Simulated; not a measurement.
Neutral roentgenium, 111 electrons, occupied as [Rn] 5f14 6d10 7s1 (a chosen configuration; the ground configuration is not known). All-electron calculation, scalar-relativistic Kohn-Sham, PBE, spin-polarised, spherical densities, finite nucleus; open shells are filled with parallel spins first (spin-orbit coupling, left out, can overturn this in heavy ions); Fermi nuclear charge, rms radius 6.05 fm (estimated from 0.836 A^(1/3) + 0.57 fm). Program: a radial shooting solver on a logarithmic mesh with Libxc functionals.

Local quantities along the radius. ELF = 1/(1 + alpha^2) is the electron localisation function; alpha = (tau - tau_W)/tau_unif compares the Pauli kinetic energy density with that of the uniform gas (summed over spins); r v_xc is r times the local exchange-correlation potential of spin up (hartree bohr); 4 pi r^2 rho is in e/bohr; s = |grad rho|/(2 (3 pi^2)^(1/3) rho^(4/3)) is the reduced gradient. tau is taken from the large components.

| r (bohr) | ELF | alpha | r v_xc | 4 pi r^2 rho | s |
|---|---|---|---|---|---|
| 0.0008416 | 1.000 | 0.01567 | -0.1999 | 54.29 | 1.034 |
| 0.00115 | 1.000 | 0.02037 | -0.2290 | 73.62 | 0.9124 |
| 0.001571 | 0.999 | 0.02780 | -0.2649 | 96.98 | 0.8246 |
| 0.002146 | 0.998 | 0.04040 | -0.3072 | 123.0 | 0.7679 |
| 0.002932 | 0.996 | 0.06366 | -0.3541 | 148.4 | 0.7409 |
| 0.004005 | 0.988 | 0.1111 | -0.4020 | 167.7 | 0.7425 |
| 0.005471 | 0.954 | 0.2183 | -0.4454 | 174.7 | 0.7685 |
| 0.007475 | 0.815 | 0.4758 | -0.4788 | 166.5 | 0.7957 |
| 0.01021 | 0.498 | 1.004 | -0.5018 | 150.8 | 0.7431 |
| 0.01406 | 0.334 | 1.413 | -0.5321 | 148.5 | 0.5067 |
| 0.01921 | 0.498 | 1.005 | -0.6440 | 178.3 | 0.3014 |
| 0.02625 | 0.727 | 0.6125 | -0.7942 | 221.9 | 0.3186 |
| 0.03586 | 0.709 | 0.6408 | -0.8800 | 226.8 | 0.4397 |
| 0.04899 | 0.414 | 1.190 | -0.8828 | 190.2 | 0.4476 |
| 0.06692 | 0.430 | 1.152 | -0.9920 | 195.8 | 0.2126 |
| 0.09143 | 0.690 | 0.6703 | -1.220 | 231.0 | 0.2694 |
| 0.1249 | 0.494 | 1.011 | -1.216 | 184.8 | 0.4203 |
| 0.1706 | 0.403 | 1.218 | -1.270 | 160.0 | 0.1843 |
| 0.2331 | 0.703 | 0.6507 | -1.533 | 175.5 | 0.2839 |
| 0.3185 | 0.428 | 1.157 | -1.356 | 101.0 | 0.5209 |
| 0.4351 | 0.438 | 1.133 | -1.367 | 72.08 | 0.2058 |
| 0.5944 | 0.638 | 0.7536 | -1.533 | 67.12 | 0.3493 |
| 0.812 | 0.450 | 1.106 | -1.383 | 38.09 | 0.4822 |
| 1.109 | 0.510 | 0.9811 | -1.302 | 21.80 | 0.4765 |
| 1.516 | 0.541 | 0.9211 | -1.218 | 12.04 | 0.6008 |
| 2.07 | 0.440 | 1.128 | -1.090 | 5.499 | 0.8056 |
| 2.829 | 0.308 | 1.501 | -0.8965 | 1.979 | 1.234 |
| 3.864 | 0.118 | 2.728 | -0.6213 | 0.4727 | 2.281 |
| 5.279 | 0.016 | 7.942 | -0.4589 | 0.06376 | 5.158 |
| 7.212 | 0.001 | 43.16 | -0.2427 | 0.003865 | 15.57 |

On this mesh the ELF has minima near r = 0.014, 0.057, 0.15, 0.37, 0.95 bohr, which separate the shells, and maxima near 0.031 (0.75), 0.091 (0.69), 0.23 (0.70), 0.59 (0.64), 1.3 (0.55).

Timing: the calculation behind this needed 0.36 s (wall time) on one thread (processor not recorded).
